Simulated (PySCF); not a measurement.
An element was calculated at r2SCAN (PySCF 2.14, spin-free X2C, a triple-zeta basis, no spin-orbit coupling), in the ground configurations that NIST lists.

| Item | Value |
| --- | --- |
| electron affinity | 3.049 eV |
| first ionisation energy | 9.927 eV |
| second ionisation energy | 17.686 eV |
| third ionisation energy | 28.873 eV |

Q: Which element is it?

A: Astatine (At, Z = 85), in aug-cc-pwCVTZ-DK3 with one added diffuse shell each of s, d, f type. NIST lists 9.318, 17.88 ± 0.02, 26.58 ± 0.05 eV for these ionisation energies.
